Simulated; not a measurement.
Results of a calculation; reference values are marked as such.
Og, configuration [Rn] 5f14 6d10 7s2 7p6 (a chosen configuration; the ground configuration is not known).

Code: a radial shooting solver on a logarithmic mesh with Libxc functionals. Model: scalar-relativistic Kohn-Sham, PBE, spin-unpolarised, spherical densities, finite nucleus; Fermi nuclear charge, rms radius 6.14 fm (estimated from 0.836 A^(1/3) + 0.57 fm); hard spherical wall at 2 bohr.

Energy parts (Ry):
part                        energy
total                 -108246.1755
kinetic                151429.2229
electron-nucleus      -296602.5529
Hartree                 38453.9602
exchange-correlation    -1526.8057

Orbitals (lengths in bohr, moments of r in powers of bohr; r(max) is where P^2 peaks; r(90%) holds 90 % of the orbital's charge):
orbital	occ.	eigenvalue (Ry)	r(90%)	r(max)
1s	2	-16359.30	0.0170	0.004488
2s	2	-3418.991	0.0591	0.03068
2p	6	-2456.992	0.0640	0.02960
3s	2	-923.7381	0.145	0.08999
3p	6	-669.1068	0.164	0.1006
3d	10	-531.8425	0.157	0.08395
4s	2	-266.8827	0.298	0.2001
4p	6	-184.7586	0.344	0.2291
4d	10	-132.7069	0.363	0.2325
4f	14	-86.59900	0.353	0.1950
5s	2	-68.78857	0.573	0.3967
5p	6	-41.18463	0.678	0.4627
5d	10	-21.92731	0.775	0.5080
5f	14	-4.72120	0.939	0.5505
6s	2	-10.14210	1.15	0.7763
6p	6	-2.56485	1.41	0.9590
6d	10	3.08179	1.56	1.165
6f	0	8.71383	1.65	1.360
7s	2	5.26680	1.68	1.423
7p	6	10.33938	1.72	1.533
7d	0	16.01367	1.74	1.599

The highest occupied level is 7p at 140.67 eV. The configuration is held as typed, so some empty levels lie below it. The pressure on the wall is 48600 GPa. The density falls to 0.001 e/bohr^3 at r = 1.98 bohr. The electron density at the nucleus is 7.186e+07 e/bohr^3 (large components only). Summed over all electrons, <r^2> = 50.91 bohr^2, which gives a Langevin (diamagnetic) susceptibility term of -40.3 x 10^-6 cm^3/mol.

Cost: the run behind this took 0.16 s (wall time) on one thread (processor not recorded).
